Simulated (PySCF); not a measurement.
# Spin-state energies of trans-[Mn(NCH)2(H2O)4]2+

trans-[Mn(NCH)2(H2O)4]2+ holds Mn(II), d5, at total charge +2. The structure is a PBE0-D3(BJ)/def2-SVP, IEF-PCM water geometry optimised for multiplicity 6; coordination octahedral, point group C1, metal–donor distances 2.15–2.26 Å.

```
19

Mn    0.000    0.000    0.000
N    -0.003   -0.007    2.259
C     0.012    0.015    3.408
H     0.026    0.035    4.495
N    -0.006   -0.007   -2.258
C    -0.001   -0.009   -3.408
H     0.003   -0.011   -4.495
O     2.151   -0.002    0.000
H     2.725    0.774   -0.043
H     2.728   -0.777   -0.010
O    -2.152   -0.011   -0.003
H    -2.736    0.759    0.004
H    -2.720   -0.794    0.004
O     0.001    2.151    0.006
H    -0.014    2.726    0.783
H    -0.025    2.732   -0.767
O    -0.008   -2.154    0.006
H    -0.014   -2.730    0.782
H    -0.004   -2.736   -0.767
```

Method (PySCF 2.14, density fitting): CASSCF(5,5) with orbitals averaged over all microstates of the shell, strongly contracted NEVPT2 on the averaged canonical orbitals; basis x2c-TZVPall on the metal, x2c-SVPall elsewhere; spin-free X2C; IEF-PCM water; spin-orbit coupling by state interaction with the mean-field operator over all roots.

The unrestricted Kohn–Sham energies use the same basis, Hamiltonian, solvent and geometry. All energies are vertical, in cm⁻¹ above the lowest state with 2S+1 = 6; a negative value means that the lower spin is more stable. A dash marks a spin without a sound unrestricted solution.

```csv
method,2S+1 = 4,2S+1 = 2
CASSCF,25258,35145
NEVPT2,20460,28288
BP86,–,16127
TPSSh,–,18844
B3LYP,–,19753
PBE0,–,24301
```

Question: How does exact exchange act on the 2S+1 = 2 state?

Answer: From BP86 (0 % exact exchange) to PBE0 (25 %) it moves by +8174 cm⁻¹ against the high-spin state, so more exact exchange favours high spin, the usual trend.

The functionals differ in more than their exact exchange.

The active space of the d orbitals alone lacks metal–ligand bonding pairs, which usually tilts NEVPT2 towards high spin.

Run times: 5 timed runs behind this (inputs of 19 atoms) took 37 s to 2.2 min of wall time each (median 80 s), on one thread of Intel Xeon at 2.6 GHz. The hosts were shared, so the times are rough.
